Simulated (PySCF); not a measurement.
C₅H₁₃Si₂ (doublet state).
Numbering: `[CH3:1][CH:2][CH2:3][CH:4]1[SiH2:5][CH2:6][SiH2:7]1` (hydrogens: H8, H9, H10 on C1; H11 on C2; H12, H13 on C3; H14 on C4; H15, H16 on Si5; H17, H18 on C6; H19, H20 on Si7)

Cartesian coordinates in Å at the GFN2-xTB level; atoms count from 1:
```
atom  x, y, z in Å
C1     2.560   -0.976   -0.696
C2     2.111   -0.302    0.541
C3     1.096    0.764    0.537
C4    -0.312    0.196    0.830
Si5   -1.794    1.430    0.810
C6    -2.709    0.155   -0.290
Si7   -1.135   -0.922   -0.502
H8     1.972   -1.880   -0.905
H9     2.463   -0.315   -1.556
H10    3.601   -1.293   -0.608
H11    2.353   -0.768    1.483
H12    1.322    1.508    1.310
H13    1.080    1.271   -0.430
H14   -0.255   -0.325    1.790
H15   -2.412    1.730    2.104
H16   -1.478    2.685    0.123
H17   -3.137    0.545   -1.209
H18   -3.513   -0.358    0.232
H19   -0.548   -0.795   -1.838
H20   -1.271   -2.341   -0.162
```

The hyperfine couplings belong to this conformer and change with its torsions.

Level of theory: UKS B3LYP, pcH-1 on C H Si, non-relativistic, mean-field spin-orbit, GIAO in PySCF 2.14.0. The structure is a single GFN2-xTB conformer in the gas phase; no vibrational or solvent corrections. The geometry wasn't refined by DFT: couplings that depend on bond lengths, twists or pyramidal angles can differ widely from those at the functional's own minimum. The SCF solution wasn't tested for stability.

Task: The isotropic 13C couplings are +101.5, +82.1, -33.0, -30.3, +0.9 MHz. Assign them to C1; C2; C3; C4; C6.

Result: 
| site | a_iso (MHz) | ρ(0) (bohr⁻³) | position | distance from C2 (Å) | spin population | largest \|T\| (MHz) |
| --- | --- | --- | --- | --- | --- | --- |
| C1 | -33.0 | -0.0294 | 1 bond from C2 | 1.48 | -0.09 | 2.4 |
| C2 | +101.5 | +0.0904 | largest spin population | 0.00 | +1.01 | 159.7 |
| C3 | -30.3 | -0.0270 | 1 bond from C2 | 1.47 | -0.08 | 2.6 |
| C4 | +82.1 | +0.0730 | 2 bonds from C2 | 2.49 | +0.05 | 11.8 |
| C6 | +0.9 | +0.0008 | 4 bonds from C2 | 4.91 | 0.00 | 0.5 |

ρ(0) is the spin density at the nucleus and T the dipolar tensor; a_iso includes a spin–orbit part; entries for several nuclei are means. The largest Mulliken spin populations are on C2 (+1.01), C1 (-0.09), C3 (-0.08) and H8 (+0.06). C2 is the only atom above +0.15. The angles at C2 add up to 358.3°, so it is nearly planar; its axial dipolar tensor and the negative coupling of its proton fit spin in a p orbital normal to that plane.

Nuclei that the bonding pattern makes equivalent are averaged, as if the motion that swaps them (rotation, inversion, ring flip) were fast. The three 1H nuclei of mean +77.7 MHz run from 17.8 to 151.3 MHz in the frozen geometry. The 1H value of +33.7 MHz is a mean of couplings from 9.6 to 57.7 MHz in this one geometry, not an average over conformers. The 29Si value of -5.6 MHz is a mean of couplings from -14.0 to 2.7 MHz in this one geometry, not an average over conformers.

Cost: the PySCF run behind this (20 atoms in its input) needed 2.7 min of wall time on one thread of Arm Neoverse V1, with a peak memory of 1 GiB. The host was shared with other jobs.
